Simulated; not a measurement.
Reactions of ClH5O2Si2 (`O[SiH2][SiH](O)Cl`).

Calculated with an electronic-structure code (gas phase, PBE0-D4/def2-TZVP geometries, no zero-point term in ΔE). CCSD(T)/CBS is the MP2 limit (def2-TZVPP, def2-QZVPP) plus CCSD(T) − MP2 in def2-TZVPP, frozen cores. This one scheme is used for every species, atoms too. DFT in def2-TZVPP. No spin–orbit coupling; open shells (•) take unrestricted orbitals. Spin–orbit coupling would lower the free atoms: a little for Cl, O, Si. Bonds to Br are less sure, by a few kJ/mol each and by 10 to 20 or more in all where they break to atoms, as the def2 sets lack core-valence functions. Scalar relativity is left out up to krypton. One conformer a species, not always the lowest.

```
                                                                 reaction  MP2/CBS(def2) (kJ/mol)  B2PLYP (kJ/mol)
                           `O[SiH2][SiH](O)Cl` → `O[SiH]Cl`• + `O[SiH2]`•                     334              308
                   `O[SiH2][SiH](O)Cl` + CH₃OH → `CO[SiH](O)Cl` + silanol                    -139             -136
                      `O[SiH2][SiH](O)Cl` + NH₃ → `N[SiH](O)Cl` + silanol                     -91              -88
    `O[SiH2][SiH](O)Cl` + `O[SiH](O)S` → `O[SiH](O)S[SiH](O)Cl` + silanol                    -103              -86
                                 `O[SiH2][SiH](O)Cl` → `O[SiH2]O[SiH2]Cl`                    -152             -148
              `O[SiH2][SiH](O)Cl` + SiH₄ → `O[SiH2][SiH]([SiH3])Cl` + H₂O                      94              101
                     `O[SiH2][SiH](O)Cl` + HBr → `O[SiH](Cl)Br` + silanol                    -125             -114
                          `O[SiH2][SiH](O)Cl` → Cl• + 5 H• + 2 O• + 2 Si•                    3547             3402
`O[SiH2][SiH](O)Cl` + `C=C[SiH2]O` → `C=C[Si@H](O)[Si@@H](O)Cl` + silanol                      -3                0
                        `O[SiH2][SiH](O)Cl` + H₂ → `O[SiH2][SiH2]O` + HCl                     102               89
```

Question: Give the CCSD(T)/CBS values in the same order. (An estimate is asked.)

Answer: the program gave: 334, -132, -84, -91, -146, 88, -114, 3476, -2, 92 kJ/mol.

Largest T1 diagnostic: 0.015, for `O[SiH2]`•.

Wall-clock times of runs on species here (2 to 14 atoms): PBE0-D4/def2-TZVPP single point (21 runs), 0.05 to 13 s each on 2 to 4 threads, plus one NVIDIA H100 GPU for 2 of the runs; CCSD(T)/def2-TZVPP single point (21 runs), 0.1 s to 4.1 min each on 2 to 4 threads, plus one NVIDIA H100 GPU for 3 of the runs; MP2/def2-QZVPP single point (13 runs), 3.5 to 40 s each on 2 to 4 threads, plus one NVIDIA H100 GPU for 3 of the runs; PBE0-D4/def2-TZVP relaxation (21 runs), 0.15 to 85 s each on 2 to 4 threads, plus one NVIDIA H100 GPU for 3 of the runs. They ran on various AMD EPYC and Arm Neoverse processors (where recorded). Some hosts and some GPUs were shared, and the program was a development build.
